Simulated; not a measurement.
Ionisation ladder of iridium, from Ir I to Ir XIII. Each ion is in the ground configuration listed by NIST, and IE = E(next ion) - E(this ion). All-electron calculation, Dirac Kohn-Sham, BLYP, spin-unpolarised, spherical densities, finite nucleus; open shells fill j = l - 1/2 first; Fermi nuclear charge, rms radius 5.4032 fm. Program: a radial shooting solver on a logarithmic mesh with Libxc functionals.

species	configuration	E (hartree)	IE, Delta-SCF (eV)	-e(HOMO) (eV)	HOMO	<r> HOMO (bohr)	IE, NIST (eV)	kind	error (eV)
Ir I	[Xe] 4f14 5d7 6s2	-17855.6015	9.801	6.220	6s1/2	2.92	8.967	exp.	+0.834
Ir II	[Xe] 4f14 5d7 6s1	-17855.2413	17.480	13.522	6s1/2	2.72	17.0	semi-emp.	+0.480
Ir III	[Xe] 4f14 5d7	-17854.5989	29.704	23.640	5d5/2	1.66	28	theory	+1.704
Ir IV	[Xe] 4f14 5d6	-17853.5074	42.594	35.967	5d5/2	1.58	40	theory	+2.594
Ir V	[Xe] 4f14 5d5	-17851.9420	56.495	49.389	5d5/2	1.51	57	theory	-0.505
Ir VI	[Xe] 4f14 5d4	-17849.8659	73.122	65.456	5d3/2	1.42	72	theory	+1.122
Ir VII	[Xe] 4f14 5d3	-17847.1787	88.957	80.917	5d3/2	1.37	89	theory	-0.043
Ir VIII	[Xe] 4f14 5d2	-17843.9096	105.49	97.113	5d3/2	1.33	105	theory	+0.5
Ir IX	[Xe] 4f14 5d1	-17840.0329	122.67	113.98	5d3/2	1.30	123	semi-emp.	0.0
Ir X	[Xe] 4f14	-17835.5249	193.00	182.73	5p3/2	1.08	195	semi-emp.	-1.8
Ir XI	[Kr] 4d10 4f14 5s2 5p5	-17828.4322	213.83	203.35	5p3/2	1.06	217	theory	-3.2
Ir XII	[Kr] 4d10 4f14 5s2 5p4	-17820.5741	235.05	224.38	5p3/2	1.05	240	theory	-4.9
Ir XIII	[Kr] 4d10 4f14 5s2 5p3	-17811.9360	256.65	245.79	5p3/2	1.03	264	theory	-7.4

Reference values: NIST Atomic Spectra Database (exp. = measured, semi-emp. = semi-empirical, theory = theoretical value adopted there). Errors are taken from the NIST values before rounding. The ionisation energy per charge of the ion left behind rises most, in proportion, at Ir X ([Xe] 4f14), from 13.630 to 19.300 eV. Against the entries that are not theoretical the mean signed error is +2.8 % and the largest +9.3 %. Spin polarisation and multiplet splitting are left out, so open shells lie too high by an amount that depends on their filling.

Beside tabulated values, note that spin-unpolarised runs miss the spin-polarisation part of the exchange energy of open shells.

Time and hardware: 14 timed runs behind this took 0.12 to 2.8 s of wall time each (median 0.13 s), on one thread (processor not recorded).
